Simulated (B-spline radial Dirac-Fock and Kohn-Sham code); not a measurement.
Og: photoemission with Ga Kα (9251.7 eV) photons

System: the Og atom, [Rn] 5f14 6d10 7s2 7p6 (predicted ground configuration).

Calculated with an atomic code on a B-spline grid, using the independent-particle Dirac-Slater model, thresholds from Dirac-Fock. The asymmetry parameter β is from the dipole term alone. Kinetic energies are from the vacuum level.

```
subshell  electrons  binding (eV)  kinetic (eV)  σ (kb)     β
   3p3/2          4        8588.7         663.0    30.4  0.51
   3d3/2          4        7728.7        1523.0    45.7  0.65
   3d5/2          6        7167.2        2084.5    57.4  1.07
      4s          2        3791.4        5460.3    2.30  0.82
   4p1/2          2        3518.7        5733.0    2.53  1.50
   4p3/2          4        2474.5        6777.2    9.13  1.38
   4d3/2          4        2047.3        7204.4    9.53  1.29
   4d5/2          6        1889.3        7362.4    12.1  1.39
   4f5/2          6        1330.0        7921.7    4.25  1.06
   4f7/2          8        1283.8        7967.9    4.97  1.00
      5s          2        1066.8        8184.9   0.802  0.95
   5p1/2          2         938.8        8312.9   0.893  1.64
   5p3/2          4         631.6        8620.1    2.74  1.48
   5d3/2          4         442.4        8809.3    2.47  1.37
   5d5/2          6         400.0        8851.7    3.08  1.42
   5f5/2          6         168.6        9083.1   0.954  1.06
   5f7/2          8         158.9        9092.8    1.11  1.00
      6s          2         237.5        9014.2   0.227  0.99
   6p1/2          2         185.9        9065.8   0.238  1.67
   6p3/2          4         110.5        9141.2   0.634  1.50
   6d3/2          4         44.75        9206.9   0.431  1.39
   6d5/2          6         37.74        9214.0   0.515  1.42
      7s          2         33.68        9218.0  0.0430  0.99
   7p1/2          2         18.69        9233.0  0.0366  1.68
   7p3/2          4          7.81        9243.9  0.0677  1.50
```

Branching ratios of the spin-orbit partners (statistical value in brackets): 3d 1.26 (1.50), 4p 3.61 (2.00), 4d 1.27 (1.50), 4f 1.17 (1.33), 5p 3.07 (2.00), 5d 1.25 (1.50), 5f 1.16 (1.33), 6p 2.67 (2.00), 6d 1.19 (1.50), 7p 1.85 (2.00).
